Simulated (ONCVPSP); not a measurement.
Scattering properties, ONCV potential for Os (Z = 76)

Os (Z = 76), optimised norm-conserving Vanderbilt (ONCV), made with ONCVPSP 4.0.1 (Wu-Cohen, scalar-relativistic). Core [Kr] 4d10, reference 4f14 5s2 5p6 5d6 6s1 (charge +1). Waves: 5s+6s: rc 1.45 bohr, ncon 3, nbas 6, qcut 7.9 1/bohr, 2 projectors; 5p: rc 1.20 bohr, ncon 3, nbas 8, qcut 6.2 1/bohr, 2 projectors, debl 1.7 Ha; 5d: rc 1.45 bohr, ncon 4, nbas 7, qcut 6.9 1/bohr, 2 projectors, debl 0.9 Ha; 4f: rc 0.75 bohr, ncon 4, nbas 9, qcut 19.6 1/bohr, 2 projectors, debl 2.7 Ha. Local part: polynomial inside 0.50 bohr (lpopt 5, dvloc0 3 Ha). Core correction: Teter function, fcfact 1.75, rcfact 1.05.

In the p channel the program set the typed energies aside and used -2.167, 0.250 Ha.

The phase is arctan(r·R′/R) of the radial function R(r), unwrapped; energies in Ha, scanned from -5 to 5 Ha. A pole is an energy at which the radial function vanishes at the test radius. The pseudo phase is shifted by a multiple of π to meet the all-electron one at the reference energy, and phase errors are pseudo minus all-electron; the curves can meet again beyond the range given. Levels narrower than the energy grid can be missing from the lists of poles.

| channel | radius (bohr) | reference energy (Ha) | poles, all-electron | poles, pseudo | unbroken range about the reference energy with phases within 0.05 rad | phase error 1 Ha above the reference energy (rad) |
| --- | --- | --- | --- | --- | --- | --- |
| s | 1.47 | -0.49 | -2.71 | -2.71 | below 4.2 | -0.000 |
| p | 1.22 | -2.17 | 2.00 | 2.00 | the whole range | +0.000 |
| d | 1.47 | -0.52 | 2.46 | 2.46 | the whole range | +0.000 |
| f | 0.76 | -2.21 | 0.75 | 0.75 | the whole range | -0.000 |

Note: ghosts flagged at negative energy: s at -1398.1 eV, p at -517.9 eV, d at -11.4 eV; GHOST(+) flagged for s at 142.7 eV. A true bound ghost makes a file unfit for plane-wave use.

Phases in the p channel:

```csv
E (Ha),all-electron,pseudo
-4.96,0.678,0.678
-4.72,0.569,0.569
-4.48,0.435,0.435
-4.24,0.274,0.274
-4.00,0.087,0.087
-3.76,-0.117,-0.117
-3.52,-0.324,-0.324
-3.28,-0.517,-0.517
-3.04,-0.685,-0.685
-2.80,-0.826,-0.826
-2.56,-0.942,-0.942
-2.32,-1.036,-1.036
-2.08,-1.114,-1.114
-1.84,-1.178,-1.178
-1.60,-1.232,-1.232
-1.36,-1.277,-1.277
-1.12,-1.316,-1.316
-0.88,-1.350,-1.350
-0.64,-1.380,-1.380
-0.40,-1.406,-1.406
-0.16,-1.429,-1.429
0.08,-1.450,-1.450
0.32,-1.470,-1.470
0.56,-1.487,-1.487
0.80,-1.504,-1.504
1.04,-1.519,-1.519
1.28,-1.533,-1.533
1.52,-1.546,-1.546
1.76,-1.559,-1.559
2.00,-1.571,-1.571
2.24,-1.583,-1.583
2.48,-1.594,-1.594
2.72,-1.605,-1.605
2.96,-1.616,-1.616
3.20,-1.627,-1.627
3.44,-1.637,-1.638
3.68,-1.648,-1.648
3.92,-1.658,-1.659
4.16,-1.669,-1.670
4.40,-1.680,-1.682
4.64,-1.692,-1.693
4.88,-1.703,-1.705
```

The ONCVPSP run behind this took 7.6 s of wall time on one thread (processor not recorded).
